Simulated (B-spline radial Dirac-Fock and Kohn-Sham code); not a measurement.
Calculated with a radial atomic solver, using multi-electron Dirac-Fock with separately optimised hole states, Breit and Lamb-shift corrections added in first order. Correlation and solid-state effects are left out.

**Question.** Identify the element and charge state from the binding energies below (tabulated ground configuration; the least bound level is included).

```tsv
level	binding energy (eV)
M2	6370.7
M4	4912.7
M5	4735.2
N1	2556.7
N2	2390.9
N3	2145.5
N6,7	1489.6
```

**Answer.** U³⁵⁺: Z = 92 with 57 electrons, [Kr] 4d10 4f11.

**Question.** An atom or ion in its tabulated ground configuration has these computed binding energies (the last is its least bound level). Which is it?

```
level  binding energy (eV)
   1s             123178.1
   2s              28955.9
2p1/2              28226.4
2p3/2              24347.7
   3s              11667.5
   3p              10727.9
```

**Answer.** U⁷⁸⁺: Z = 92 with 14 electrons, [Ne] 3s2 3p2. The hydrogen-like estimate √(E/Ry) = 95.1 for the K level lies 3.1 above Z (screening lowers it, relativity raises it); the outermost level, at 10727.9 eV, points to the charge.

**Question.** An atom or ion in its tabulated ground configuration has these computed binding energies (the last is its least bound level). Which is it?

```csv
level,binding energy (eV)
K,21352.2
L1,3350.0
L3,2980.0
M1,835.4
M3,716.2
M5,541.3
N1,311.4
```

**Answer.** Tc¹³⁺: Z = 43 with 30 electrons, [Ar] 3d10 4s2. The hydrogen-like estimate √(E/Ry) = 39.6 for the K level lies 3.4 below Z (screening lowers it, relativity raises it); the outermost level, at 311.4 eV, points to the charge.

**Question.** Identify the element and charge state from the binding energies below (tabulated ground configuration; the least bound level is included).

| level | binding energy (eV) |
| --- | --- |
| L1 | 31958.4 |
| L2 | 31095.4 |
| L3 | 25834.3 |
| M1 | 12125.7 |
| M2 | 11761.0 |
| M3 | 10405.0 |
| M4,5 | 9781.0 |

**Answer.** Cf⁷⁵⁺: Z = 98 with 23 electrons, [Ar] 3d5.

**Question.** Identify the element and charge state from the binding energies below (tabulated ground configuration; the least bound level is included).

```csv
level,binding energy (eV)
K,108112.0
L3,17220.7
M2,5990.2
M4,4699.5
M5,4547.5
N4,1879.6
"N6,7",1528.8
```

**Answer.** Ac³⁶⁺: Z = 89 with 53 electrons, [Kr] 4d10 4f7. The hydrogen-like estimate √(E/Ry) = 89.1 for the K level lies 0.1 above Z (screening lowers it, relativity raises it); the outermost level, at 1528.8 eV, points to the charge.
